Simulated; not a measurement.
Rn IV, 83 electrons, occupied as [Hg] 6p3.

Calculated with a radial shooting solver on a logarithmic mesh with Libxc functionals: non-relativistic Kohn-Sham, exchange-only PBE, spin-polarised, spherical densities, point nucleus; open shells are filled with parallel spins first (spin-orbit coupling, left out, can overturn this in heavy ions); relativity is left out, which matters for an element this heavy.

Energy parts (eV):
| part | energy |
|---|---|
| total | -594927.89 |
| kinetic | 594927.89 |
| electron-nucleus | -1411649.93 |
| Hartree | 232271.66 |
| exchange | -10477.51 |

Orbitals (lengths in bohr, moments of r in powers of bohr; r(max) is where P^2 peaks; r(90%) holds 90 % of the orbital's charge):
\begin{tabular}{lrrrrr}
orbital & occ. & eigenvalue (eV) & <r^2> & r(90%) & r(max) \\ \hline
1s up & 1 & -87293.03 & 0.0004135 & 0.0313 & 0.01168 \\
1s down & 1 & -87292.95 & 0.0004135 & 0.0313 & 0.01168 \\
2s up & 1 & -14910.23 & 0.006385 & 0.113 & 0.06332 \\
2s down & 1 & -14910.20 & 0.006385 & 0.113 & 0.06332 \\
2p up & 3 & -14388.07 & 0.004698 & 0.100 & 0.04904 \\
2p down & 3 & -14388.01 & 0.004698 & 0.100 & 0.04904 \\
3s up & 1 & -3659.995 & 0.03894 & 0.269 & 0.1720 \\
3s down & 1 & -3659.952 & 0.03893 & 0.269 & 0.1720 \\
3p up & 3 & -3408.687 & 0.03566 & 0.261 & 0.1614 \\
3p down & 3 & -3408.633 & 0.03566 & 0.261 & 0.1614 \\
3d up & 5 & -2939.425 & 0.02718 & 0.235 & 0.1262 \\
3d down & 5 & -2939.375 & 0.02718 & 0.235 & 0.1262 \\
4s up & 1 & -880.0682 & 0.1802 & 0.571 & 0.3788 \\
4s down & 1 & -879.9833 & 0.1802 & 0.571 & 0.3788 \\
4p up & 3 & -767.4084 & 0.1825 & 0.579 & 0.3764 \\
4p down & 3 & -767.3166 & 0.1825 & 0.579 & 0.3764 \\
4d up & 5 & -558.4895 & 0.1856 & 0.595 & 0.3656 \\
4d down & 5 & -558.3925 & 0.1856 & 0.595 & 0.3656 \\
4f up & 7 & -272.4033 & 0.1881 & 0.624 & 0.3167 \\
4f down & 7 & -272.3006 & 0.1880 & 0.624 & 0.3167 \\
5s up & 1 & -189.4139 & 0.8252 & 1.22 & 0.8037 \\
5s down & 1 & -189.1578 & 0.8241 & 1.22 & 0.8040 \\
5p up & 3 & -149.0195 & 0.9274 & 1.30 & 0.8370 \\
5p down & 3 & -148.7381 & 0.9242 & 1.30 & 0.8372 \\
5d up & 5 & -80.9456 & 1.284 & 1.56 & 0.9302 \\
5d down & 5 & -80.4442 & 1.263 & 1.54 & 0.9296 \\
6s up & 1 & -44.4640 & 4.380 & 2.81 & 1.818 \\
6s down & 1 & -41.6070 & 4.362 & 2.82 & 1.794 \\
6p up & 3 & -34.1711 & 5.553 & 3.18 & 2.019 \\
6p down & 0 & -31.2255 & 5.683 & 3.24 & 2.003 \\
\end{tabular}

The highest occupied level is 6p up at -34.171 eV. Summed over all electrons, <r^2> = 51.89 bohr^2, which gives a Langevin (diamagnetic) susceptibility term of -41.1 x 10^-6 cm^3/mol. Spin moment in Bohr magnetons: 3. The density falls to 0.001 e/bohr^3 at r = 3.89 bohr. The electron density at the nucleus is 4.58e+05 e/bohr^3. The spin density at the nucleus is -2.125 e/bohr^3 (1s -0.207, 2s 0.035, 3s 0.057, 4s -0.015, 5s 0.024, 6s -2.018). Virial ratio -V/T = 2.00000.

Time and hardware: the run behind this took 0.43 s (wall time) on one thread (processor not recorded).
